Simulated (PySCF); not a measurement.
Level of theory: PBE-D3(BJ)/def2-TZVP // PBE-D3(BJ)/def2-SVP in PySCF 2.14.0. Isolated molecules, 0 K electronic values unless said otherwise. Excitations are Tamm–Dancoff values on a coarser integration grid. The basis has no diffuse functions, so Rydberg states are missing or too high.

Reference species (SMILES): `F[Si]1(F)C=CC2=C1C=C[Si]2(F)F` (neutral, multiplicity 1).

```json
{
 "LUMO": "-4.14 eV",
 "S1 excitation (TDA)": "2.92 eV",
 "adiabatic ionisation energy (no zero-point term)": "8.35 eV",
 "T1 excitation (TDA)": "1.47 eV"
}
```

Changed species: `C1=CC2=C(C=CC2)C1` (E = C; the reference has E = [Si](F)(F)).

Question: What does the change do to the LUMO, S1 excitation (TDA), adiabatic ionisation energy (no zero-point term) and T1 excitation (TDA)?

Answer: the LUMO goes up by 2.37 eV, to -1.77 eV; the S1 excitation (TDA) rises by 1.24 eV, to 4.16 eV; the adiabatic ionisation energy (no zero-point term) falls by 1.25 eV, to 7.10 eV; the T1 excitation (TDA) increases by 0.78 eV, to 2.25 eV.
